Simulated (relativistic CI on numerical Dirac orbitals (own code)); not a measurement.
**Judd-Ofelt analysis for Cf⁶⁺**

Calculated at this level of theory: Dirac-Coulomb-Breit CI, KLI orbitals optimised for each configuration, model QED, valence Slater integrals scaled by 0.85 (own radial code, finite nucleus).

Configuration 5f6 alone, in intermediate coupling. Take Ω₂ = 0.93, Ω₄ = 0.55, Ω₆ = 4.78 (10⁻²⁰ cm²) and refractive index n = 1.68 as given. A_ED = 64π⁴e²ν³ n(n² + 2)²/[27h(2J + 1)] Σ Ω_λ |U^λ|², in Gaussian units with ν in cm⁻¹, and A_MD is n³ times the free-ion magnetic-dipole rate; a dash marks a rate that is forbidden or under 2 % of the level's free-ion decay.

Emitting level 5D_1 at 27852 cm⁻¹ (radiative decay alone: multiphonon quenching in a host is left out, and the level can lie too high or too low):

| To | ν (cm⁻¹) | U² squared | U⁴ squared | U⁶ squared | Free-ion A(M1) (s⁻¹) |
| --- | --- | --- | --- | --- | --- |
| 5D_0 | 27852 | 0.0000 | 0.0000 | 0.0000 | - |
| 7F_1 | 21858 | 0.0267 | 0.0000 | 0.0000 | - |
| 7F_2 | 16811 | 0.0080 | 0.0000 | 0.0000 | 117 |
| 7F_3 | 12863 | 0.0325 | 0.0112 | 0.0000 | - |
| 7F_4 | 9717 | 0.0000 | 0.0216 | 0.0000 | - |
| 7F_0 | 7567 | 0.0000 | 0.0000 | 0.0000 | 19.2 |
| 7F_5 | 7402 | 0.0000 | 0.0021 | 0.0028 | - |
| 7F_6 | 6890 | 0.0000 | 0.0000 | 0.0000 | - |

Q: Give the rates, branching ratios and the radiative lifetime.

A: The rates are:

```
  To  λ (nm)  A_ED (s⁻¹)  A_MD (s⁻¹)  β (%)
5D_0     359           0           0    0.0
7F_1     457         271           0   25.8
7F_2     595        37.2         554   56.2
7F_3     777          81           0    7.7
7F_4    1029        11.4           0    1.1
7F_0    1322           0        91.2    8.7
7F_5    1351        6.17           0    0.6
7F_6    1451           0           0    0.0
```

τ_rad = 9.51e-04 s. Computed level positions enter as ν³, so measured ones would change the rates. For the strongest line (595 nm) and an assumed effective width Δλ = 11 nm (300 cm⁻¹), the Füchtbauer-Ladenburg formula σ = λ⁴A/(8πcn²Δλ) gives a peak emission cross-section of 0.33 × 10⁻²⁰ cm².

Time and hardware: the calculation behind this took 0.21 s of wall time on one thread (processor not recorded).
